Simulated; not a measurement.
All-electron atom: Mg6+ in [He] 2s2 2p2. Calculated with a radial shooting solver on a logarithmic mesh with Libxc functionals: non-relativistic Kohn-Sham, SCAN, spin-polarised, spherical densities, point nucleus; open shells are filled with parallel spins first; meta-GGA in the generalised Kohn-Sham scheme.

Local quantities along the radius. ELF = 1/(1 + alpha^2) is the electron localisation function; alpha = (tau - tau_W)/tau_unif compares the Pauli kinetic energy density with that of the uniform gas (summed over spins); r v_xc is r times the local exchange-correlation potential of spin up (hartree bohr, multiplicative part alone); s = |grad rho|/(2 (3 pi^2)^(1/3) rho^(4/3)) is the reduced gradient; 4 pi r^2 rho is in e/bohr.

| r (bohr) | ELF | alpha | r v_xc | s | 4 pi r^2 rho |
|---|---|---|---|---|---|
| 0.006176 | 1.000 | 0.003782 | -0.1000 | 0.3927 | 0.4616 |
| 0.007543 | 1.000 | 0.003954 | -0.1149 | 0.3970 | 0.6665 |
| 0.009213 | 1.000 | 0.004176 | -0.1326 | 0.4023 | 0.9552 |
| 0.01116 | 1.000 | 0.004452 | -0.1527 | 0.4085 | 1.338 |
| 0.01363 | 1.000 | 0.004831 | -0.1772 | 0.4166 | 1.882 |
| 0.01665 | 1.000 | 0.005340 | -0.2059 | 0.4266 | 2.611 |
| 0.02034 | 1.000 | 0.006040 | -0.2389 | 0.4392 | 3.566 |
| 0.02465 | 1.000 | 0.006983 | -0.2750 | 0.4543 | 4.722 |
| 0.0301 | 1.000 | 0.008405 | -0.3169 | 0.4741 | 6.181 |
| 0.03677 | 1.000 | 0.01056 | -0.3630 | 0.4994 | 7.863 |
| 0.04455 | 1.000 | 0.01383 | -0.4103 | 0.5305 | 9.586 |
| 0.05441 | 1.000 | 0.01951 | -0.4613 | 0.5724 | 11.30 |
| 0.06646 | 0.999 | 0.02979 | -0.5124 | 0.6274 | 12.67 |
| 0.08053 | 0.998 | 0.04889 | -0.5609 | 0.6971 | 13.33 |
| 0.09836 | 0.992 | 0.09125 | -0.6157 | 0.7929 | 13.09 |
| 0.1201 | 0.964 | 0.1919 | -0.7080 | 0.9168 | 11.80 |
| 0.1467 | 0.833 | 0.4477 | -0.6528 | 1.060 | 9.732 |
| 0.1778 | 0.477 | 1.048 | -0.7727 | 1.158 | 7.557 |
| 0.2172 | 0.185 | 2.099 | -0.5282 | 1.054 | 5.842 |
| 0.2652 | 0.147 | 2.406 | -0.6209 | 0.6660 | 5.247 |
| 0.3214 | 0.311 | 1.490 | -0.3549 | 0.3850 | 5.721 |
| 0.3925 | 0.665 | 0.7097 | -0.8932 | 0.3783 | 6.646 |
| 0.4794 | 0.852 | 0.4170 | -0.9224 | 0.5284 | 7.034 |
| 0.5809 | 0.899 | 0.3352 | -0.9477 | 0.7474 | 6.304 |
| 0.7096 | 0.896 | 0.3414 | -0.9477 | 1.083 | 4.537 |
| 0.8667 | 0.841 | 0.4347 | -0.9636 | 1.638 | 2.521 |
| 1.059 | 0.672 | 0.6994 | 2.382 | 2.671 | 1.032 |
| 1.283 | 0.333 | 1.414 | 0.5929 | 4.702 | 0.3115 |
| 1.567 | 0.059 | 3.991 | -0.03170 | 9.637 | 0.05854 |
| 1.913 | 0.004 | 16.13 | -0.07945 | 23.23 | 0.006579 |

On this mesh the ELF has minima near r = 0.24 bohr, which separate the shells, and maxima near 0.64 (0.90).

Time and hardware: the run behind this took 0.27 s of wall time on one thread (processor not recorded).
